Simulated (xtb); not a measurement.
xtb input (GFN2-xTB):

```bash
xtb mol.xyz --gfn 2 --sp --chrg 0 --uhf 2
```
mol.xyz:
```
6

Ta     0.01867734     0.00040845     0.00123269
H     -0.87375199    -0.63701980     1.37772159
H     -0.86491936     1.41459146     0.56409135
H     -0.72092265    -1.44927207    -0.66875596
H     -0.71209002     0.60233918    -1.48238620
H      1.80823832     0.03954417     0.11934263
```

End of the output:

```
         :::::::::::::::::::::::::::::::::::::::::::::::::::::
         ::                     SUMMARY                     ::
         :::::::::::::::::::::::::::::::::::::::::::::::::::::
         :: total energy              -4.283466768317 Eh    ::
         :: gradient norm              0.010591890416 Eh/a0 ::
         :: HOMO-LUMO gap              0.638070742935 eV    ::
         ::.................................................::
         :: SCC energy                -4.294462329231 Eh    ::
         :: -> isotropic ES            0.007588542363 Eh    ::
         :: -> anisotropic ES         -0.000384558414 Eh    ::
         :: -> anisotropic XC         -0.000324419872 Eh    ::
         :: -> dispersion             -0.002163726485 Eh    ::
         :: repulsion energy           0.010995560914 Eh    ::
         :: add. restraining           0.000000000000 Eh    ::
         :: total charge               0.000000000073 e     ::
         :::::::::::::::::::::::::::::::::::::::::::::::::::::

           -------------------------------------------------
          |                Property Printout                |
           -------------------------------------------------

    * Orbital Energies and Occupations

         #    Occupation            Energy/Eh            Energy/eV
      -------------------------------------------------------------
         1        2.0000           -0.6070446             -16.5185
         2        2.0000           -0.4302312             -11.7072
         3        2.0000           -0.4302312             -11.7072
         4        2.0000           -0.4280774             -11.6486
         5        1.0000           -0.3991951             -10.8627
         6        1.0000           -0.3323197              -9.0429 (HOMO)
         7        0.0000           -0.3088710              -8.4048 (LUMO)
         8                         -0.2978406              -8.1047
         9                         -0.2978406              -8.1047
        10                         -0.0741854              -2.0187
        11                          0.2371112               6.4521
        12                          0.6008990              16.3513
        13                          0.6008990              16.3513
        14                          0.8131436              22.1268
      -------------------------------------------------------------
Note: The following floating-point exceptions are signalling: IEEE_DENORMAL
normal termination of xtb
                  HL-Gap            0.0234487 Eh            0.6381 eV
             Fermi-level           -0.3670710 Eh           -9.9885 eV

     #   Z          covCN         q      C6AA      α(0)
     1  73 Ta       4.302     0.574   193.333    20.578
     2   1 H        0.862    -0.079     4.900     3.467
     3   1 H        0.862    -0.079     4.900     3.467
     4   1 H        0.862    -0.079     4.900     3.467
     5   1 H        0.862    -0.079     4.900     3.467
     6   1 H        0.853    -0.259    16.719     6.407

 Mol. C6AA /au·bohr⁶  :        718.432919
 Mol. C8AA /au·bohr⁸  :      53055.903801
 Mol. α(0) /au        :         40.853504

Wiberg/Mayer (AO) data.
largest (>0.10) Wiberg bond orders for each atom

 ---------------------------------------------------------------------------
     #   Z sym  total        # sym  WBO       # sym  WBO       # sym  WBO
 ---------------------------------------------------------------------------
     1  73 Ta   3.689 --     6 H    0.780     5 H    0.727     4 H    0.727
                             2 H    0.727     3 H    0.727
     2   1 H    0.977 --     1 Ta   0.727     5 H    0.162
     3   1 H    0.977 --     1 Ta   0.727     4 H    0.162
     4   1 H    0.977 --     1 Ta   0.727     3 H    0.162
     5   1 H    0.977 --     1 Ta   0.727     2 H    0.162
     6   1 H    0.933 --     1 Ta   0.780
 ---------------------------------------------------------------------------

Topologies differ in total number of bonds
Writing topology from bond orders to xtbtopo.mol

molecular dipole:
                 x           y           z       tot (Debye)
 q only:       -0.395      -0.009      -0.026
   full:        0.448       0.010       0.030       1.140
molecular quadrupole (traceless):
                xx          xy          yy          xz          yz          zz
 q only:       -2.367      -0.078       1.191      -0.235      -0.005       1.177
  q+dip:       -2.177      -0.072       1.095      -0.216      -0.005       1.082
   full:       -0.935      -0.031       0.470      -0.093      -0.002       0.465

           -------------------------------------------------
          | TOTAL ENERGY               -4.283466768317 Eh   |
          | GRADIENT NORM               0.010591890416 Eh/α |
          | HOMO-LUMO GAP               0.638070742935 eV   |
           -------------------------------------------------

------------------------------------------------------------------------
------------------------------------------------------------------------
 total:
 SCF:
```
